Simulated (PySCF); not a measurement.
trans-1,3,3,3-tetrafluoropropene cation (C3H2F4), SMILES FC(F)(F)/C=C/F (connectivity only; charge and spin as stated), charge +1, multiplicity 2. Atoms are numbered in the order given.

```xyz
9

F      0.1821     2.8187     0.0000
C     -0.3159     1.6427     0.0000
C      0.5537     0.5222     0.0000
C      0.0121    -0.8981     0.0000
F      0.4753    -1.5023    -1.0977
F      0.4753    -1.5023     1.0977
F     -1.3245    -0.9085     0.0000
H     -1.4242     1.5821     0.0000
H      1.6515     0.6659     0.0000
```
Charge +1, spin multiplicity 2.

Geometry: PBE-D3(BJ)/def2-SVP. The spin state was assumed, not searched.

Two levels are set side by side: PBE/pcH-1 (PySCF) and B3LYP/pcH-1 (PySCF). Contact hyperfine couplings, same geometry. Differences are taken from unrounded values.

```json
[
 {"quantity": "A(iso) of 19F, atom F1 (MHz)", "B3LYP": "106.5"},
 {"quantity": "A(iso) of 13C, atom C2 (MHz)", "B3LYP": "8.7"},
 {"quantity": "A(iso) of 13C, atom C3 (MHz)", "B3LYP": "47.7"},
 {"quantity": "A(iso) of 13C, atom C4 (MHz)", "B3LYP": "-21.8"},
 {"quantity": "A(iso) of 19F, atom F5 (MHz)", "B3LYP": "20.8"},
 {"quantity": "A(iso) of 19F, atom F6 (MHz)", "B3LYP": "20.8"},
 {"quantity": "A(iso) of 19F, atom F7 (MHz)", "B3LYP": "-2.2"},
 {"quantity": "A(iso) of 1H, atom H8 (MHz)", "B3LYP": "-27.8"},
 {"quantity": "A(iso) of 1H, atom H9 (MHz)", "B3LYP": "-42.1"}
]
```

### Question
What does PBE give, and how far is it from B3LYP? (An estimate is asked for; the answer gives what the named calculation found.)

### Answer

```tsv
quantity	PBE	PBE minus B3LYP
A(iso) of 19F, atom F1 (MHz)	60.1	-46.5
A(iso) of 13C, atom C2 (MHz)	6.9	-1.8
A(iso) of 13C, atom C3 (MHz)	41.4	-6.4
A(iso) of 13C, atom C4 (MHz)	-21.0	0.9
A(iso) of 19F, atom F5 (MHz)	11.1	-9.7
A(iso) of 19F, atom F6 (MHz)	11.1	-9.7
A(iso) of 19F, atom F7 (MHz)	-4.1	-1.9
A(iso) of 1H, atom H8 (MHz)	-26.7	1.1
A(iso) of 1H, atom H9 (MHz)	-38.8	3.3
```

Rough cost on one machine, each run with all the roots and properties that it gave: B3LYP against PBE within a factor of 2.
